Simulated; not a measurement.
Reactions of C2H6OZn (`C[O][Zn][CH3]`).

Calculated with an electronic-structure code (gas phase, PBE0-D4/def2-TZVP geometries, no zero-point term in ΔE). CBS: MP2 limit from def2 TZ/QZ plus the TZ coupled-cluster correction, frozen cores. This one scheme is used for every species. Functionals use def2-TZVPP. B3LYP here is the variant with VWN-RPA as its local correlation; programs differ in this. For Ga, Ge, Se outer-core shells are correlated without core-valence functions, which leaves a few kJ/mol of doubt a bond. Scalar relativity is left out up to krypton. One conformer a species, not always the lowest. Close contacts that the SMILES don't draw, and that count in the energies: Cl···Zn 2.90 Å in `[CH3][Zn][S][Si](Cl)(Cl)Cl`.

| reaction | B3LYP-D4 (kJ/mol) | HF/CBS(def2) (kJ/mol) | ωB97X-V (kJ/mol) | PBE-D4 (kJ/mol) |
| --- | --- | --- | --- | --- |
| `C[O][Zn][CH3]` + `C[SiH2][AlH][OH]` → `C[SiH2][Al]([CH3])[OH]` + `C[O][ZnH]` | -18 | -18 | -17 | -18 |
| `C[O][Zn][CH3]` + `P[SiH2]Cl` → `[CH3][Zn][PH2]` + `CO[SiH2]Cl` | -99 | -113 | -97 | -88 |
| `C[O][Zn][CH3]` + `CB[CH2][AlH2]` → `[CH3][Zn][CH2][AlH2]` + `CBOC` | -83 | -81 | -82 | -82 |
| `C[O][Zn][CH3]` + `O=CC[SiH](O)Cl` → `[CH3][Zn][CH2]C=O` + `CO[SiH](O)Cl` | -75 | -79 | -71 | -70 |
| `C[O][Zn][CH3]` + `S[Si](Cl)(Cl)Cl` → `[CH3][Zn][S][Si](Cl)(Cl)Cl` + CH₃OH | -83 | -87 | -86 | -86 |
| `C[O][Zn][CH3]` + `C=CC(=O)O` → `C[O][Zn][OH]` + `C=CC(C)=O` | 8 | -5 | 8 | 16 |
| `C[O][Zn][CH3]` + `[OH][GeH2][SeH]` → `C[O][GeH2][SeH]` + `C[O][ZnH]` | 73 | 66 | 74 | 79 |
| `C[O][Zn][CH3]` + `C[N](C)[Ga]([OH])[Cl]` → `[CH3][Zn][N](C)C` + `C[O][Ga]([OH])[Cl]` | 25 | 26 | 23 | 22 |
| `C[O][Zn][CH3]` + `[SiH3]Cl` → `[CH3][Zn][SiH2]Cl` + CH₃OH | 19 | 31 | 21 | 7 |
| `C[O][Zn][CH3]` + `FC(F)(F)[SeH]` → `[CH3][Zn][Se]C(F)(F)F` + CH₃OH | -79 | -89 | -80 | -79 |

Question: Give the CCSD(T)/CBS values in the same order. (Best estimate.)

Answer: the program gave: -14, -99, -84, -73, -93, -4, 85, 28, 22, -85 kJ/mol.

Largest T1 diagnostic: 0.017, for `C[O][Zn][OH]`.

Wall times of runs on species here (5 to 14 atoms): PBE-D4/def2-TZVPP single point (28 runs), 0.65 to 8 s each on 2 to 4 threads, plus one NVIDIA H100 GPU for 3 of the runs; PBE0-D4/def2-TZVP vibrational analysis (22 runs), 13 s to 4.7 min each on 2 to 4 threads, plus one NVIDIA H100 GPU for 5 of the runs. They ran on various AMD EPYC, Arm Neoverse and Intel Xeon processors (where recorded). Some hosts and some GPUs were shared with other jobs. The program was a development build.
